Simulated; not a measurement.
Program: an electronic-structure code.

The input (input.yaml):

```yaml
crystal:
  periodic: [false, false, false]
  atoms:
    - { symbol: W, position_ang: [0.0, -0.327924, 0.077712] }
    - { symbol: Cl, position_ang: [0.0, -0.14598, 2.310341] }
    - { symbol: H, position_ang: [1.312836, 0.706411, 0.03668] }
    - { symbol: H, position_ang: [0.0, 1.395742, -0.05994] }
    - { symbol: H, position_ang: [-1.312836, 0.706411, 0.03668] }
    - { symbol: F, position_ang: [0.0, -2.230613, -0.100668] }
    - { symbol: F, position_ang: [0.0, -0.234047, -1.760806] }
basis:
  gaussian: { orbitals: def2-SVP }
hamiltonian:
  xc: pbe0
md:
  timestep: 0.5
  n_steps: 25
  ensemble: nve
  temperature: 50.0
  initial_velocities: maxwell_boltzmann
  seed: 276939
  friction: 0.01
```

Launched with:

```bash
$ dft run input.yaml --threads 2 --pin off --max-ram 3072MiB --backend cpu --events-out ev --progress --plain --runs-dir out
```

Q: What does the program answer?

A: The program refused the input.

```
Error: invalid value for `md.friction`: only applies to ensemble: nvt_langevin or npt_langevin — drop it or switch ensemble
```

Cost: the PBE0/def2-SVP dynamics run behind this (7 atoms in its input) lasted 0.03 s of wall time on 2 threads of Arm Neoverse V1. The host was shared, and the program was a development build.
